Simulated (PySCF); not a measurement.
**Ionisation energy along the 15-electron series**

Calculated with PySCF 2.14 and a two-component X2C-1e Hamiltonian (Gaussian nucleus, no Breit or QED terms), each ion in its own even-tempered basis scaled to its charge; GMP2 freezes 1s2 and drops the highest virtual spinors. Values in eV. NIST values: (m) measured, (s) semi-empirical, (t) theoretical.

```
  ion  configuration  GHF (spin-free)  GMP2 (spin-free)  GHF (screened spin-orbit)  GMP2 (screened spin-orbit)           NIST
Bi⁶⁸⁺   [Ne] 3s2 3p3           8217.3            8217.9                     8019.1                      8019.7  8010 ± 50 (t)
At⁷⁰⁺   [Ne] 3s2 3p3           8701.1            8701.8                     8481.9                      8482.6  8480 ± 60 (t)
```

Problem. Fill in the row of Po⁶⁹⁺.

Solution. configuration: [Ne] 3s2 3p3; GHF (spin-free): 8457.3; GMP2 (spin-free): 8457.9; GHF (screened spin-orbit): 8248.8; GMP2 (screened spin-orbit): 8249.5; NIST: 8240 ± 50 (t).
